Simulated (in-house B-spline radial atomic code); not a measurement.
Radial electron density of the lawrencium ion Lr⁶⁺, [Rn] 5f11. Computed with a radial B-spline atomic code at the basis-set limit: scalar-relativistic (X2C) LC-wPBE, spin-polarised, spherical fractional occupations, exact exchange averaged over the configuration, Fermi nucleus of rms radius 5.94651 fm.

One-electron X2C: radii and densities carry no picture-change correction, so inner-shell <1/r> comes out high (for 1s by about 2 % at Z = 33, 5 % at 54, 10 % at 75, 30 % at 118) and <r> low.

Columns: r (bohr), 4πr²n(r) (electrons per bohr), bar.

```
0.000194    13.43 ###
0.000241    17.25 ####
0.000299    21.86 #####
 0.00037    27.39 ######
0.000459    34.14 #######
0.000569    42.21 #########
0.000706    51.83 ###########
0.000875    63.06 #############
 0.00109    76.31 ################
 0.00135    90.85 ###################
 0.00167    106.6 ######################
 0.00207    123.3 ##########################
 0.00257    139.9 #############################
 0.00318    154.5 ################################
 0.00395      166 ###################################
 0.00489      172 ####################################
 0.00607    171.3 ####################################
 0.00752    163.5 ##################################
 0.00933    150.8 ################################
  0.0116    138.1 #############################
  0.0143    133.3 ############################
  0.0178    142.5 ##############################
  0.0221    166.5 ###################################
  0.0274    195.1 #########################################
  0.0339    210.3 ############################################
  0.0421    200.3 ##########################################
  0.0521      175 #####################################
  0.0647    164.3 ##################################
  0.0802    184.5 #######################################
  0.0994    205.9 ###########################################
   0.123    186.9 #######################################
   0.153    143.9 ##############################
    0.19    136.6 #############################
   0.235    155.1 ################################
   0.291      137 #############################
   0.361    85.99 ##################
   0.448     58.7 ############
   0.556    57.29 ############
   0.689    49.67 ##########
   0.855    34.51 #######
    1.06    22.75 #####
    1.31     14.1 ###
    1.63     6.59 #
    2.02    2.053 
    2.51   0.3707 
    3.11  0.03626 
    3.85  0.00161 
    4.78 2.693e-05
```

On this grid the curve has 4 maxima, near 0.00489, 0.0339, 0.0994, 0.235 bohr.

The 5f down radial function P(r) = rR(r), positive near the nucleus:

```tsv
r (bohr)	P
0.0143	0.001169
0.0221	0.005116
0.0339	0.02016
0.0521	0.07055
0.0802	0.2054
0.123	0.448
0.19	0.632
0.291	0.33
0.448	-0.5339
0.689	-1.139
1.06	-0.9204
1.63	-0.3932
2.51	-0.07859
3.85	-0.005153
```

The run behind this needed 5 s of wall time on one thread (processor not recorded).
